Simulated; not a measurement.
The numbers below are computed, except where a source is named.
Spin polarisation of the 5f4 shell in Np3+. Start: [Rn] 5f(up 2, down 2); electrons of 5f are moved from spin down to spin up, other shells keep equal spins. Code: a radial shooting solver on a logarithmic mesh with Libxc functionals. Model: scalar-relativistic Kohn-Sham, PBEsol, spin-polarised, spherical densities, point nucleus.

moment (Bohr magnetons),E - E(0) (eV),e(5f up) (eV),e(5f down) (eV),6p down minus up (eV),6s down minus up (eV),5d down minus up (eV)
0,0.000,-27.103,-27.103,0.000,0.000,0.000
1,-0.139,-27.369,-26.811,0.438,0.562,0.535
2,-0.558,-27.611,-26.495,0.878,1.125,1.070
3,-1.257,-27.829,-26.152,1.321,1.692,1.606
4,-2.236,-28.022,-25.782,1.769,2.263,2.142

At moment 4 the spin-polarisation energy is -2.236 eV and the 5f exchange splitting 2.240 eV, that is 0.560 eV per Bohr magneton; E = -I m^2/4 would give I = 0.559 eV.

Timing: 5 timed runs behind this needed 0.4 to 0.44 s of wall time each (median 0.41 s), on one thread (processor not recorded).
